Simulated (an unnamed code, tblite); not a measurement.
Cost and result up the ladder for Co(NCS)2(py)2 (C₁₂H₁₀CoN₄S₂) (29 atoms). Total charge 0; quartet. Geometry: PBE-D4/def2-SVP.

| atom | x (Å) | y (Å) | z (Å) |
| --- | --- | --- | --- |
| Co1 | 0.217 | 0.074 | -1.316 |
| N2 | 1.591 | -1.069 | -1.898 |
| C3 | 2.470 | -1.761 | -2.350 |
| S4 | 3.649 | -2.694 | -2.919 |
| N5 | -0.918 | 1.302 | -2.176 |
| C6 | -1.613 | 2.076 | -2.786 |
| S7 | -2.556 | 3.116 | -3.568 |
| N8 | 1.109 | 1.187 | 0.118 |
| C9 | 2.275 | 0.783 | 0.675 |
| C10 | 2.936 | 1.539 | 1.648 |
| C11 | 2.374 | 2.756 | 2.062 |
| C12 | 1.170 | 3.175 | 1.477 |
| C13 | 0.569 | 2.365 | 0.508 |
| H14 | 2.680 | -0.170 | 0.300 |
| H15 | 3.884 | 1.172 | 2.069 |
| H16 | 2.872 | 3.374 | 2.825 |
| H17 | 0.695 | 4.126 | 1.760 |
| H18 | -0.367 | 2.653 | 0.004 |
| N19 | -1.069 | -1.177 | -0.380 |
| C20 | -2.359 | -0.817 | -0.186 |
| C21 | -3.283 | -1.665 | 0.433 |
| C22 | -2.861 | -2.931 | 0.867 |
| C23 | -1.524 | -3.303 | 0.656 |
| C24 | -0.660 | -2.400 | 0.028 |
| H25 | -2.640 | 0.179 | -0.562 |
| H26 | -4.323 | -1.331 | 0.565 |
| H27 | -3.565 | -3.621 | 1.355 |
| H28 | -1.147 | -4.288 | 0.968 |
| H29 | 0.394 | -2.647 | -0.178 |

The unnamed code on 2 threads of AMD EPYC 7R13 on a shared host and a share (18 GiB) of an NVIDIA H100 80GB HBM3; xTB runs through tblite. Times are rough, summed over both states, and most runs start from the orbitals of an earlier one. No level here is sound enough to serve as a yardstick. The other state is a doublet at its own geometry.

The xTB rows come from tblite. Correlated methods freeze 31 core orbitals; core or outer-core shells of Co are correlated, in sets that lack core-valence functions. The rows differ in basis, and correlated rows in double-zeta sets carry the largest basis error. Single mean-field runs in def2-TZVP are fitted with def2-universal-jkfit.

Run but left out: HF/STO-3G, HF/def2-SVP, HF/def2-TZVP, MP2/def2-SVP (quartet: ⟨S²⟩ 4.69 to 6.20, where a pure state has 3.75); PBE0-D4/def2-TZVP, r2SCAN0-D4/def2-TZVP, PBE-QIDH/def2-TZVP (doublet: ⟨S²⟩ 1.11 to 1.41, where a pure state has 0.75).

Correlated methods converge slowly with the basis, most of all in double-zeta sets.

xTB has no spin-polarisation term.

```tsv
level	functions	wall time
GFN2-xTB	101	-
GFN1-xTB	111	-
RPA@PBE/def2-SVP	341	27 s
r2SCAN-D4/def2-TZVP (with forces)	675	31 s
PBE-D4/def2-TZVP	675	31 s
```

(1) Estimate what each level gives for the doublet − quartet (eV).

Answers

(1) 
```csv
level,doublet − quartet (eV),remarks
GFN2-xTB,-0.79,–
GFN1-xTB,-0.79,–
RPA@PBE/def2-SVP,0.89,–
r2SCAN-D4/def2-TZVP (with forces),0.64,spin-contaminated (⟨S²⟩ 1.03) (doublet)
PBE-D4/def2-TZVP,0.33,–
```
